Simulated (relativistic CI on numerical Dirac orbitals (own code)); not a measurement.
Radial Dirac CI calculation of Ho¹¹⁺.

Command:

```sh
python run_levels.py task.json out
```

Input:

```
atom Ho  Z=67  charge=11  electrons=56
nucleus A=165  rms_radius_fm=5.2022
hamiltonian dirac-coulomb  breit=on  qed=on  c_scale=1
orbitals kli  potential=per-configuration
slater_scale 1
correlation none
mixing on
grid step=0.0125 r_max=16.8
scf mixing=0.05 start=green max_iterations=150 tolerance=2e-08 node_fill=0.05
configurations
  [Kr] 4d10 4f8 5s2
end
```

Output:

```
SCF 1: [Kr] 4d10 4f8 5s2
 iter      energy (Ha)   residual   last orbital (Ha)
    1    -12456.480307   5.16e+00    -14.56156
    2    -12473.801309   4.82e+00    -14.04261
    3    -12579.942767   1.01e+00     -8.61900
    4    -12585.388791   3.56e-01     -9.13581
    5    -12585.383436   3.50e-01     -9.12823
    6    -12586.121442   8.84e-02     -8.81445
    7    -12586.102028   8.87e-02     -8.73633
    8    -12586.096819   9.41e-02     -8.73981
    9    -12586.136999   1.23e-03     -8.67688
   10    -12586.137999   1.10e-02     -8.68395
   11    -12586.137305   1.74e-03     -8.67654
   12    -12586.137072   2.17e-04     -8.67605
   13    -12586.137086   9.87e-05     -8.67616
   14    -12586.137098   5.85e-05     -8.67615
   15    -12586.137099   5.47e-05     -8.67616
   16    -12586.137103   3.30e-06     -8.67623
   17    -12586.137103   2.34e-06     -8.67623
   18    -12586.137103   2.35e-07     -8.67623
   19    -12586.137103   4.80e-08     -8.67623
   20    -12586.137103   4.47e-08     -8.67623
   21    -12586.137103   4.14e-09     -8.67623
orbital energies (Ha): 4s -22.9502  4p1/2 -20.0814  4p3/2 -18.5937  4d3/2 -13.8550  4d5/2 -13.5793  5s -8.6762  4f5/2 -7.7818  4f7/2 -7.7344
configuration averages (Ha): Dirac-Coulomb, Breit, QED
  4f8                         -12586.137103   12.127869    8.174780
levels: no., configuration, term, J, E (cm-1), weight
   1 4f8                    7F   6                0.0  0.96
   2 4f8                    7F   5             2992.7  0.97
   3 4f8                    7F   4             4860.0  0.95
   4 4f8                    7F   3             6315.0  0.95
   5 4f8                    7F   2             7343.8  0.95
   6 4f8                    7F   1             8024.4  0.95
   7 4f8                    7F   0             8358.1  0.95
   8 4f8                    5D   4            29208.9  0.92
   9 4f8                    5L   10           36786.5  0.94
  10 4f8                    5D   3            37628.3  0.91
  11 4f8                    5G   6            38336.8  0.64
  12 4f8                    5L   9            39016.1  0.95
  13 4f8                    5G   5            40208.9  0.70
  14 4f8                    5L   8            40281.7  0.93
lowest total energy -12566.305983 Ha
end: converged
```

Against the reference input this run has: SCF mixing 0.05. The reference run ends at -12566.305983 Ha with Breit and QED terms. The change (SCF mixing 0.05) leaves the energy and the levels as they were.
